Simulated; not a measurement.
Reactions of CH4FNSe, SMILES `NC(F)[SeH]`.

Calculated with an electronic-structure code (gas phase, PBE0-D4/def2-TZVP geometries, no zero-point term in ΔE). CBS: MP2 limit from def2 TZ/QZ plus the TZ coupled-cluster correction, frozen cores. This one scheme is used for every species. Functionals use def2-TZVPP. Elements past krypton have def2 core potentials. For In, Se, Sn outer-core shells are correlated without core-valence functions, which leaves a few kJ/mol of doubt a bond. Scalar relativity is left out up to krypton. Each species was taken in one conformer, which may not be the lowest.

```csv
reaction,PBE-D4 (kcal/mol),HF/CBS(def2) (kcal/mol),CCSD(T)/CBS(def2) (kcal/mol)
`NC(F)[SeH]` + `[InH3]` → `[SeH][InH2]` + `NCF`,-41.8,-47.4,-45.2
`NC(F)[SeH]` + `[SH][SnH2][Cl]` → `[Cl][SnH2][SeH]` + `NC(F)S`,-3.8,-5.4,-4.5
`NC(F)[SeH]` + `BCl` → `ClB[SeH]` + `NCF`,-32.7,-31.8,-33.1
`NC(F)[SeH]` + `BC` → `BCC(N)F` + H₂Se,-5.1,-9.7,-7.9
```

Largest T1 diagnostic: 0.014, for `[InH3]`.

Wall-clock times of runs on species here: PBE0-D4/def2-TZVP vibrational analysis (11 runs), 3.1 s to 1.7 min each. They ran on 2 threads of various AMD EPYC, Arm Neoverse and Intel Xeon processors (where recorded). Some shared hosts; development build.
